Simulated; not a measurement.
The numbers below are computed, except where a source is named.
All-electron atom: U0.5- in [Rn] 5f2.5 6d2 7s2 (fractional occupations, a model configuration). Code: a radial shooting solver on a logarithmic mesh with Libxc functionals. Model: scalar-relativistic Kohn-Sham, PBE, spin-unpolarised, spherical densities, finite nucleus; Fermi nuclear charge, rms radius 5.8571 fm.

Unscreened Slater integrals over Kohn-Sham orbitals (eV).

\begin{tabular}{lr}
integral & value \\ \hline
F0(6d,6d) & 7.2667 \\
F2(6d,6d) & 3.5841 \\
F4(6d,6d) & 2.3074 \\
F0(6d,5f) & 9.3734 \\
F2(6d,5f) & 2.9620 \\
F4(6d,5f) & 1.5791 \\
G1(6d,5f) & 1.9676 \\
G3(6d,5f) & 1.3792 \\
G5(6d,5f) & 1.0139 \\
F0(6d,7s) & 6.3363 \\
G2(6d,7s) & 2.5237 \\
F0(6d,6p) & 9.1101 \\
F2(6d,6p) & 3.8442 \\
G1(6d,6p) & 3.9061 \\
G3(6d,6p) & 2.4269 \\
F0(5f,5f) & 17.232 \\
F2(5f,5f) & 8.3922 \\
F4(5f,5f) & 5.4131 \\
F6(5f,5f) & 3.9491 \\
F0(5f,7s) & 7.4145 \\
G3(5f,7s) & 0.48882 \\
F0(5f,6p) & 14.776 \\
F2(5f,6p) & 6.8241 \\
G2(5f,6p) & 4.9445 \\
G4(5f,6p) & 3.5734 \\
F0(7s,7s) & 5.8317 \\
F0(7s,6p) & 7.2761 \\
G1(7s,6p) & 0.63081 \\
F0(6p,6p) & 13.565 \\
F2(6p,6p) & 7.4042 \\
\end{tabular}

Derived for the open shells (J is the average intra-shell exchange parameter used in DFT+U). 5f: F4/F2 = 0.645, F6/F2 = 0.471, J = (286 F2 + 195 F4 + 250 F6)/6435 = 0.6904 eV. 6d: Racah B = F2/49 - 5 F4/441 = 0.04698 eV, C = 35 F4/441 = 0.1831 eV, C/B = 3.90, F4/F2 = 0.644, J = (F2 + F4)/14 = 0.4208 eV.

Cost: the run behind this needed 0.23 s on one thread (processor not recorded).
